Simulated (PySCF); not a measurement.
## 2p core levels of `COc1cc(C)[pH]c1C`

Compound: C7H11OP.
Z-matrix (Å and degrees, PBE0-D3(BJ)/def2-SVP geometry), rows numbered from 1:
```
C 
O   1  1.3994
C   2  1.3508  1  119.17
C   3  1.4604  2  123.98  1     2.67
C   4  1.3562  3  114.55  2   179.61
C   5  1.4907  4  126.55  3   179.07
P   5  1.8222  4  108.95  3    -6.49
C   3  1.3649  2  120.83  1  -177.62
C   8  1.4911  3  125.41  2    -0.53
H   1  1.1045  2  112.10  3   -62.36
H   1  1.0980  2  106.73  3   179.00
H   1  1.1044  2  112.15  3    60.31
H   4  1.0930  3  122.92  2    -0.46
H   6  1.1029  5  111.56  4  -123.84
H   6  1.1023  5  111.57  4   116.98
H   6  1.1003  5  111.05  4    -3.58
H   7  1.4307  5   98.55  4   110.39
H   9  1.1027  8  112.02  3   130.59
H   9  1.0991  8  109.97  3    10.42
H   9  1.1033  8  111.98  3  -109.38
```

Level of theory: delta-SCF UKS SCAN, pcX-2 on the ionised atom, pcseg-1 elsewhere, spin-free X2C (PySCF 2.14.0). These are vertical core ionisation energies against the vacuum level, from separate self-consistent calculations with and without the core hole. Spin–orbit coupling isn't in the SCF: each 2p doublet comes from a relaxed spin-free hole plus a matrix of the shell (mean-field spin–orbit coupling and the ground-state 2p splitting), with 2p3/2 averaged over its two sublevels. The splitting includes the ligand field, and 2p3/2 is the mean of two sublevels.

```tsv
atom	mean of the 2p shell (eV)	splitting (eV)
P7	136.263	0.893
```

Problem. Where do the two lines of each doublet lie?

Solution. 2p3/2 = mean − splitting/3 and 2p1/2 = mean + 2 × splitting/3:

| atom | environment | 2p3/2 (eV) | 2p1/2 (eV) |
| --- | --- | --- | --- |
| P7 | ring phosphorus | 135.97 | 136.86 |

Problem. What are the 1s binding energies of the same atoms?

Solution. P7 2149.58 eV.

Problem. Which Kα1 and Kα2 emission energies and wavelengths follow?

Solution. The photon carries the difference of the 1s-hole and 2p-hole states, both at the ground state's geometry; λ = 12398.42 eV Å/E.

```tsv
atom	Kα1 (eV)	Kα2 (eV)	λ(Kα1) (Å)	λ(Kα2) (Å)
P7	2013.61	2012.72	6.1573	6.1600
```

Problem. And the 1s levels of the other atoms?

Solution. C8 (unsaturated ring carbon) 289.20 eV; C5 (unsaturated ring carbon) 289.76 eV; C4 (unsaturated ring CH carbon) 289.95 eV; C9 (carbon bonded to C and 3 H) 290.33 eV; C6 (carbon bonded to C and 3 H) 290.74 eV; C3 (unsaturated ring carbon) 291.35 eV; C1 (methoxy carbon) 292.38 eV; O2 (oxygen bonded to 2 C) 538.62 eV.

Spin contamination (⟨S²⟩ against 0.75 for a pure doublet) is marked for C 1s of C3 (0.86) and C 1s of C5 (0.87), which makes these values less certain. Isolated species at its PBE0-D3(BJ)/def2-SVP geometry (one conformer only).

The PySCF run behind this (20 atoms in its input) took 4.3 min (wall time) on one thread of Arm Neoverse V1, with a peak memory of 0.63 GiB. The host was shared with other jobs, which can slow a run.
